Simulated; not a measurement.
Two isomers of CH7NSSi2: A = `C[Si@@H]1S[Si@@H]1N`, B = `NC(=S)[SiH2][SiH3]`.

Program: an electronic-structure code. Geometries: PBE0-D4/def2-TZVP. ΔE: electronic, gas phase. CCSD(T)/CBS is the MP2 limit (def2-TZVPP, def2-QZVPP) plus CCSD(T) − MP2 in def2-TZVPP, frozen cores. DFT in def2-TZVPP. B3LYP here is the variant with VWN-RPA as its local correlation; programs differ in this. Each species was taken in one conformer, which may not be the lowest.

Which is lower in electronic energy at CCSD(T)/CBS, and by how much? (Best estimate.)

The program gave: A, by 245.8 kJ/mol.

Give E(B) − E(A) in kJ/mol with ωB97M-V, r2SCAN-D4, B2PLYP, PBE0-D4, MP2/def2-TZVPP, B3LYP, CCSD/def2-TZVPP. (An estimate is asked.)

Computed: ωB97M-V 243.6, r2SCAN-D4 241.7, B2PLYP 230.8, PBE0-D4 243.9, MP2/def2-TZVPP 254.2, B3LYP 220.1, CCSD/def2-TZVPP 239.6. None reverses the order clearly.

Largest T1 diagnostic: 0.017.

From PBE to PBE0 (25 % exact exchange), in def2-TZVPP and without D4, E(B) − E(A) moves by +17.2 kJ/mol. In def2-TZVPP, CCSD(T) changes the Hartree–Fock value by +9.3 kJ/mol (the triples alone add −3.6 kJ/mol) and MP2 changes it by +27.5 kJ/mol.

Wall-clock times of runs on species here (12 atoms): PBE0-D4/def2-TZVPP single point (2 runs), 3.5 to 4.8 s each; CCSD(T)/def2-TZVPP single point (2 runs), 3 to 3.8 min each. They ran on 4 threads of Arm Neoverse V1 or Arm Neoverse V2. The hosts were shared, so the times are rough. The program was a development build.
